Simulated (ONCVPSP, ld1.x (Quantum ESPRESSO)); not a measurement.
Pseudopotentials across the periodic table

Generated with ld1.x 7.5 (TM, RRKJ, ultrasoft, PAW), atompaw 4.2 or ONCVPSP 4.0.1. The cutoff is in Ry: for ld1.x and atompaw files where the sum of valence levels is converged to 10 mRy in a Bessel basis, for ONCV files where the hardest occupied wave has 1 mHa per electron of residual kinetic energy. The error is the largest all-electron minus pseudo excitation energy over each file’s own test configurations (ionisations up to +4, promotions, holes and added fractions of an electron), all of which were solved. The labels leave out finer settings (local radius, basis sizes, second energies), which also bear on the numbers. Spin-polarised tests are not counted. The rows are a selection from randomly drawn settings: files with unsolved tests, undetermined cutoffs or missed reference levels are left out.

A true bound ghost makes a file unfit for plane-wave use even where its test errors are small: the radial tests pick states by their node count and pass the ghost by.

```csv
element,potential,cutoff (Ry),largest error (meV),bound ghosts
C,"ONCV, LDA (Perdew-Wang 92), scalar-relativistic, rc 1.40/2.05/1.85 (spd), local smoothed, core correction no, reference 2s2 2p2, qcut 4.9/8.5/6.2, projectors 2/1/2",37,+495,none
Cl,"ONCV, PBEsol, fully relativistic, rc 1.40/1.40 (sp), local smoothed, core correction no, reference 3s2 3p5, qcut 4.2/4.8, projectors 2/3",111,+232,none
As,"ONCV, PBE, scalar-relativistic, rc 1.45/1.95/0.90 (spd), local d, core correction no, reference 3d10 4s2 4p3, qcut 4.2/3.8/15.9, projectors 3/3/0",217,+21,"s, p"
As,"ONCV, LDA (Perdew-Wang 92), scalar-relativistic, rc 1.10/0.90/0.95 (spd), local smoothed, core correction yes, reference 3s2 3p6 3d10 4s2 4p3, qcut 14.4/17.9/19.8, projectors 2/2/3",286,-6.4,none
Br,"ONCV, PBE, scalar-relativistic, rc 1.00/1.05/0.75 (spd), local smoothed, core correction no, reference 3s2 3p6 3d10 4s2 4p3, qcut 12.7/11.3/18.8, projectors 2/2/2",320,-9.9,none
Zr,"ONCV, PBE, scalar-relativistic, rc 1.75/2.60/2.70 (spd), local smoothed, core correction no, reference 4s2 4p6 4d2 5s1.75 5p0.25, qcut 8.5/5.9/5.3, projectors 3/2/1",43,-5.1,none
Ir,"ONCV, revPBE, fully relativistic, rc 1.70/1.85/1.55 (spd), local smoothed, core correction yes, reference 5s2 5p6 5d7 6s2, qcut 8.1/8.8/7, projectors 2/2/3",43,-4.5,none
Po,"ONCV, PBE, scalar-relativistic, rc 1.35/1.60/1.20 (spd), local smoothed, core correction yes, reference 5s2 5p6 5d10 6s2 6p4, qcut 7.2/8.2/7.3, projectors 2/3/3",60,-27,none
```

Fill in the row for N: ultrasoft, PBE, scalar-relativistic, rc 0.95/1.25 (sp), local smoothed, core correction yes, reference 2s2 2p3.

cutoff 40 Ry, largest error +355 meV, bound ghosts: none.

Run times: 9 timed runs behind this needed 1.9 to 7.7 s of wall time each (median 3.5 s), on one thread (processor not recorded).
